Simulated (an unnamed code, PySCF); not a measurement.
Al(H)(Me)2(NH3) (C₂H₁₀AlN), SMILES N.[CH3][AlH][CH3] (of its parts, which are bonded in the computed structure), neutral, multiplicity 1. Atoms are numbered in the order given.

```xyz
14

Al     0.5015     0.1988     0.0000
H      2.0756    -0.1327     0.0000
C     -0.2880     0.8553     1.6989
H      0.0428     0.2826     2.5848
H      0.0017     1.9047     1.8890
H     -1.3939     0.8396     1.6914
C     -0.2880     0.8553    -1.6989
H      0.0017     1.9047    -1.8890
H      0.0428     0.2826    -2.5848
H     -1.3939     0.8396    -1.6914
N     -0.2067    -1.7708     0.0000
H      0.1181    -2.2827    -0.8239
H      0.1181    -2.2827     0.8239
H     -1.2292    -1.8081     0.0000
```

The structure is a stationary point at B3LYP-D3(BJ)/def2-SVP. The structure was generated by enumeration; whether it is a known compound was not checked.

Vertical ionisation energy (IE) and electron affinity (EA) in eV. Rows of orbital energies are one-electron estimates. Where ΔSCF, EOM or ADC give a negative EA the extra electron is unbound and the value depends on the basis.

| level | IE | EA |
|---|---|---|
| −ε(HOMO), −ε(LUMO), B3LYP/def2-TZVP (PySCF) | 6.69 | 0.51 |
| −ε(HOMO), −ε(LUMO), PBE/def2-TZVP (PySCF) | 5.64 | 0.97 |
| ΔSCF, CAM-B3LYP/def2-SVPD (unnamed code), final states of multiplicity 2 and 2 | 9.14 | -0.81 |
| ΔSCF, PBE/def2-SVPD (unnamed code), final states of multiplicity 2 and 2 | (withheld) | (withheld) |

Problem. Fill in the missing entries. (The exact figures need the calculation; the answer reports its results.)

Solution. 
- ΔSCF, PBE/def2-SVPD (unnamed code), final states of multiplicity 2 and 2, IE: 8.68
- ΔSCF, PBE/def2-SVPD (unnamed code), final states of multiplicity 2 and 2, EA: -0.58

Problem. What vertical singlet–triplet gap does ΔSCF give with CAM-B3LYP/def2-SVPD (unnamed code) and with PBE/def2-SVPD (unnamed code)? (Estimate from the structure and the level; the computed values follow.)

Solution. 6.16 and 5.44 eV (triplet above singlet where positive).
